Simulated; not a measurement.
C10H10Cl2MoN⁺, that is MoCpCl2(py) with one electron fewer. Charge 1, multiplicity 5. Geometry r2SCAN-D4/def2-SVP, that of the neutral quartet; atoms count from 1.

Cartesian coordinates in Å:
```
Mo 0.858 -1.062 0.345
C 1.416 -0.133 -1.722
C 1.518 -1.547 -1.847
C 2.557 -1.990 -0.965
C 3.092 -0.844 -0.309
C 2.396 0.311 -0.777
H 0.710 0.506 -2.256
H 0.901 -2.187 -2.479
H 2.863 -3.024 -0.805
H 3.872 -0.852 0.453
H 2.581 1.341 -0.468
Cl 1.380 -0.745 2.647
Cl -0.528 -2.987 0.572
N -0.905 0.203 0.607
C -2.079 -0.109 0.016
C -3.177 0.745 0.054
C -3.069 1.963 0.730
C -1.860 2.275 1.358
C -0.805 1.371 1.281
H -2.117 -1.089 -0.471
H -4.107 0.446 -0.436
H -3.916 2.654 0.775
H -1.731 3.206 1.915
H 0.151 1.547 1.783
```

In the def2 sets Mo takes a core potential; there is no spin–orbit coupling. Single mean-field runs in def2-TZVP are fitted with def2-universal-jkfit. At PBE0-D4/def2-TZVP a triplet of charge 1 lies 2.42 eV below the quintet, each at its own geometry.

(1) Estimate the Mulliken populations from the PBE0/def2-TZVP orbitals of the program.

(2) Where does the spin sit?

(3) And the Mayer bond orders between heavy atoms (over 0.3)?

## Answers

(1) 
```tsv
atom	charge (e)	spin (α − β)	d electrons
Mo1	0.51	2.78	4.40
C2	-0.14	-0.10	–
C3	-0.08	0.21	–
C4	-0.14	0.03	–
C5	-0.10	0.02	–
C6	-0.09	0.22	–
H7	0.19	0.01	–
H8	0.20	0.00	–
H9	0.20	0.00	–
H10	0.20	0.00	–
H11	0.19	-0.01	–
Cl12	-0.18	0.42	–
Cl13	-0.17	0.43	–
N14	-0.19	-0.07	–
C15	0.02	0.03	–
C16	-0.11	-0.02	–
C17	-0.09	0.04	–
C18	-0.11	-0.02	–
C19	0.02	0.03	–
H20	0.17	0.00	–
H21	0.18	0.00	–
H22	0.18	0.00	–
H23	0.18	0.00	–
H24	0.17	0.00	–
```
Mulliken values depend strongly on the basis.

(2) Summed by element: Mo 2.78, C 0.44, H 0.00, Cl 0.86, N -0.07, of 4 unpaired in all. Largest on single atoms: Mo1 2.78, Cl13 0.43, Cl12 0.42.

(3) Mo1–C2 0.39 (2.33 Å); Mo1–C3 0.37 (2.34 Å); Mo1–C4 0.40 (2.34 Å); Mo1–C5 0.38 (2.34 Å); Mo1–C6 0.38 (2.35 Å); Mo1–Cl12 0.93 (2.38 Å); Mo1–Cl13 0.93 (2.38 Å); Mo1–N14 0.52 (2.19 Å); C2–C3 1.23 (1.42 Å); C2–C6 1.23 (1.43 Å); C3–C4 1.14 (1.43 Å); C4–C5 1.34 (1.42 Å); C5–C6 1.12 (1.43 Å); N14–C15 1.29 (1.35 Å); N14–C19 1.29 (1.35 Å); C15–C16 1.48 (1.39 Å); C16–C17 1.44 (1.40 Å); C17–C18 1.44 (1.40 Å); C18–C19 1.48 (1.39 Å).
